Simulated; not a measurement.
The input:
Input:
```yaml
crystal:
  periodic: [false, false, false]
  atoms:
    - {symbol: C, position_ang: [-0.05075687, 0.03312616, -0.00106988]}
    - {symbol: O, position_ang: [0.11377432, 1.30478316, -0.05777828]}
    - {symbol: O, position_ang: [-1.23877575, -0.41055690, 0.02708311]}
    - {symbol: H, position_ang: [-1.95695509, 0.25637179, 0.00329567]}
    - {symbol: C, position_ang: [1.04903561, -0.93384435, 0.03298616]}
    - {symbol: H, position_ang: [2.03083415, -0.46821058, 0.00540150]}
    - {symbol: H, position_ang: [0.96274621, -1.55815232, 0.92681972]}
    - {symbol: H, position_ang: [0.94995395, -1.63357894, -0.80169884]}
    - {symbol: H, position_ang: [1.02375979, 1.65406907, -0.07975445]}
basis:
  gaussian:
    orbitals: def2-SVP
total_charge: 1
magnetization: {spin_polarized: false}
correlation: {method: ccsd}
scf: {lower_state_search: off}
```

Problem. Give the total energy at the level CCSD/def2-SVP.

Solution. -228.619192 Ha

Problem. What coupled-cluster correlation energy (without the perturbative part) does CCSD/def2-SVP give?

Solution. -0.6596 Eh

Problem. Estimate the T1 diagnostic that CCSD/def2-SVP returns for this input.

Solution. 0.015

Problem. What number of basis functions does CCSD/def2-SVP give?

Solution. 81

Problem. What MP2 correlation energy does CCSD/def2-SVP give?

Solution. -0.6290 Eh
